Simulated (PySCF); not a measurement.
C₂H₈O₂Si, SMILES CO[SiH2]OC.

Geometry: ωB97X-D3(BJ)/def2-SVP. Other conformers were not sampled.

Two levels are set side by side: PBE/def2-TZVP (PySCF) and B3LYP/def2-TZVP (PySCF). Same geometry, gas phase. Differences are taken from unrounded values.

| quantity | PBE |
|---|---|
| orbital gap (eV) | 6.43 |
| highest occupied level (eV) | -6.58 |
| lowest empty level (eV) | -0.16 |
| dipole moment (D) | 1.52 |
| mean polarisability (bohr³) | 59.4 |

**Question.** These are the PBE values. What does B3LYP give? (An estimate is asked for; the answer gives what the named calculation found.)

**Answer.** 
```tsv
quantity	B3LYP	PBE minus B3LYP
orbital gap (eV)	8.33	-1.91
highest occupied level (eV)	-7.88	1.30
lowest empty level (eV)	0.45	-0.61
dipole moment (D)	1.62	-0.10
mean polarisability (bohr³)	57.1	2.3
```

Without exact exchange PBE keeps part of each electron's self-repulsion, which lifts occupied levels and narrows the gap. PBE's more diffuse valence density responds more strongly to a field. Differences between two approximate levels are no errors against the true value.

Rough cost on one machine, each run with all the roots and properties that it gave: B3LYP against PBE within a factor of 2.
